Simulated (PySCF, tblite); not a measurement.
Isomers of [C7H12P]+ (charge +1). Calculated harmonic vibrations of the isolated species, GFN2-xTB (tblite), most abundant isotopes, no scaling. This tight-binding method is rough: wavenumbers can miss measured ones by several per cent, in bad cases by 10 to 20. Modes of hydrogen on phosphorus can be 10 to 20 % off. One conformer each.

Electronic energies: PBE0-D3(BJ)/def2-SVP at its own geometries (PySCF, gas phase).

| SMILES | electronic energy, lowest = 0 (kcal/mol) |
| --- | --- |
| C=CC1=CCC[P@@H+]1C | 0.7 |
| C[C@H]1C=C[P@H+](C)C=C1 | 0.0 |
| C#CC[P@H+](C)CC=C | 46.5 |
| C=C[P+]1(C)CC=CC1 | 0.2 |

Task: How do GFN2-xTB zero-point energies change the relative energies?

Result: 
```csv
SMILES,ZPE (kcal/mol),of it from modes above 1550 cm⁻¹,electronic (kcal/mol),"with ZPE, lowest = 0 (kcal/mol)",lowest mode (cm⁻¹),rings
C[C@H]1C=C[P@H+](C)C=C1,103.8,55.6,0.0,0.3,33,1
C=C[P+]1(C)CC=CC1,103.3,56.6,0.2,0.0,27,1
C=CC1=CCC[P@@H+]1C,103.2,55.6,0.7,0.5,55,1
C#CC[P@H+](C)CC=C,100.6,56.9,46.5,43.5,29,0
```

The zero-point energies span 3.2 kcal/mol, from `C#CC[P@H+](C)CC=C` to `C[C@H]1C=C[P@H+](C)C=C1`. With it `C=C[P+]1(C)CC=CC1` becomes the lowest.

Task: And how do the electronic energies of GFN2-xTB itself compare?

Result: `C[C@H]1C=C[P@H+](C)C=C1` 0.0; `C=C[P+]1(C)CC=CC1` 4.1; `C=CC1=CCC[P@@H+]1C` 0.9; `C#CC[P@H+](C)CC=C` 40.4 kcal/mol, lowest = 0. Against the energies above, taken from the same isomer `C[C@H]1C=C[P@H+](C)C=C1`, the largest difference is 6.1 kcal/mol. The two levels were optimised apart and needn't hold the same conformer.

Task: What do entropy and thermal enthalpy add at 298.15 K and 1 bar (rigid rotor, harmonic oscillator, one conformer each)?

Result: 
```tsv
SMILES	point group	symmetry number	S (cal/(mol K))	H − H(0) (kcal/mol)	ZPE + H − H(0) − TS (kcal/mol)
C[C@H]1C=C[P@H+](C)C=C1	Cs	1	94.6	6.52	82.2
C=C[P+]1(C)CC=CC1	C1	1	98.7	6.85	80.8
C=CC1=CCC[P@@H+]1C	C1	1	95.0	6.62	81.5
C#CC[P@H+](C)CC=C	C1	1	106.1	7.72	76.6
```

Wall times with 20 atoms in the input: PBE0-D3(BJ)/def2-SVP geometry optimisation in PySCF (4 runs), 1.7 to 3 min each. They ran on one thread of various Arm Neoverse and Intel Xeon processors. The times give a sense of scale. The hosts were shared with other jobs, which can slow a run.
